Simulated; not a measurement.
A set of 12 reactions (group exchange), with CCSD(T)/CBS values in kJ/mol:

| reaction | ΔE |
| --- | --- |
| `CC(C)[S][Al]([CH3])[CH3]` + `CB[SiH3]` → `[CH3][Al]([CH3])[BH][SiH3]` + `CSC(C)C` | 193.7 |
| `C=N[SiH2][GeH3]` + `F/C=C/Cl` → `C=N[SiH2]Cl` + `F/C=[CH]/[GeH3]` | -164.4 |
| `[SiH3]BOC[SiH3]` + `[CH2]1[AlH][SiH2]1` → `[SiH3][Al]1[CH2][SiH2]1` + `COB[SiH3]` | -40.6 |
| `[SiH3]C1=CC1` + `OBC(F)S` → `OBC(F)[SiH3]` + `SC1=CC1` | 33.0 |
| `C[O][GeH]([NH2])[Cl]` + `CSC(O)=S` → `C[O][GeH]([Cl])[S]C` + `NC(O)=S` | -75.4 |
| `[SiH3][O][GeH]` + `CC(F)(Cl)Cl` → `[SiH3][O][Ge][Cl]` + `CC(F)Cl` | -224.1 |
| `B[SiH](F)C=C` + `N=CCF` → `B[SiH](F)CC=N` + `C=CF` | -13.9 |
| `C=C(F)[Te]C` + `O[SiH3]` → `C[Te][SiH2]O` + `C=CF` | -91.4 |
| `N=C(F)S[SiH2]N` + CH₃OH → `N=C(F)CO` + `N[SiH2]S` | -29.1 |
| `C[N](C)[Ge]([F])([F])[F]` + `C=CC(C)(C)C` → `C[C](C)(C)[Ge]([F])([F])[F]` + `C=CN(C)C` | 12.1 |
| `[CH3][Cd][SH]` + `CC(C)C(C)O` → `[CH3][Cd][CH](C)C` + `CC(O)S` | 167.9 |
| `C[Si](F)(F)[GeH3]` + `CCOC#N` → `CC[O][GeH3]` + `C[Si](F)(F)C#N` | -125.5 |

Calculated with an electronic-structure code (gas phase, PBE0-D4/def2-TZVP geometries, no zero-point term in ΔE). CBS: MP2 limit from def2 TZ/QZ plus the TZ coupled-cluster correction, frozen cores. This one scheme is used for every species. Double bonds are as drawn, so ΔE can hold a change between cis and trans. Functionals use def2-TZVPP. B3LYP here is the variant with VWN-RPA as its local correlation; programs differ in this. def2 core potentials past Kr. For Cd, Ge, Te outer-core shells are correlated without core-valence functions, which leaves a few kJ/mol of doubt a bond. Scalar relativity is left out up to krypton. Each species was taken in one conformer, which may not be the lowest.

Q: Give the mean, mean absolute and largest difference (level minus CCSD(T)/CBS, kJ/mol) for: r2SCAN-D4, B3LYP-D4, ωB97X-V, ωB97M-V, B2PLYP, B3LYP, HF/def2-TZVPP, SCS-MP2/def2-TZVPP, CCSD(T)/def2-TZVPP, HF/def2-QZVPP, MP2/def2-QZVPP, SCS-MP2/def2-QZVPP, HF/CBS(def2), CCSD/CBS(def2). (Best estimate.)

A: Computed: 
```csv
level,mean,mean absolute,largest
r2SCAN-D4,-0.2,6.7,21.3
B3LYP-D4,-0.7,6.6,16.6
ωB97X-V,0.0,4.2,12.9
ωB97M-V,-0.1,3.6,-11.2
B2PLYP,-1.0,3.3,-7.0
B3LYP,-1.6,6.8,16.1
HF/def2-TZVPP,-3.5,11.7,-27.6
SCS-MP2/def2-TZVPP,-0.2,4.8,-14.2
CCSD(T)/def2-TZVPP,0.1,2.4,-6.4
HF/def2-QZVPP,-3.3,11.6,-25.8
MP2/def2-QZVPP,-0.6,4.7,10.0
SCS-MP2/def2-QZVPP,-0.3,4.3,-14.2
HF/CBS(def2),-3.3,11.6,-25.6
CCSD/CBS(def2),-0.9,2.4,-5.6
```

The largest T1 diagnostic in the set is 0.016, for `CSC(O)=S` (customary mark 0.02).

CCSD(T)/CBS is a level of theory with its own doubt, and the functionals carry their triple-zeta basis error, so these figures describe this set and don't rank the functionals.

Wall-clock times of runs on species here (6 to 20 atoms): PBE0-D4/def2-TZVPP single point (47 runs), 1 to 11 s each on 2 to 4 threads, plus one NVIDIA H100 GPU for 7 of the runs; wB97X-V/def2-TZVPP single point (47 runs), 2.7 to 16 s each on 2 to 4 threads, plus one NVIDIA H100 GPU for 7 of the runs; PBE0-D4/def2-TZVP relaxation (47 runs), 6 s to 1.8 min each on 2 to 4 threads, plus one NVIDIA H100 GPU for 9 of the runs; PBE0-D4/def2-TZVP vibrational analysis (30 runs), 22 s to 6.3 min each on 2 to 4 threads, plus one NVIDIA H100 GPU for 2 of the runs. They ran on various AMD EPYC, Arm Neoverse and Intel Xeon processors (where recorded). Some hosts and some GPUs were shared, so the times are rough. The program was a development build.
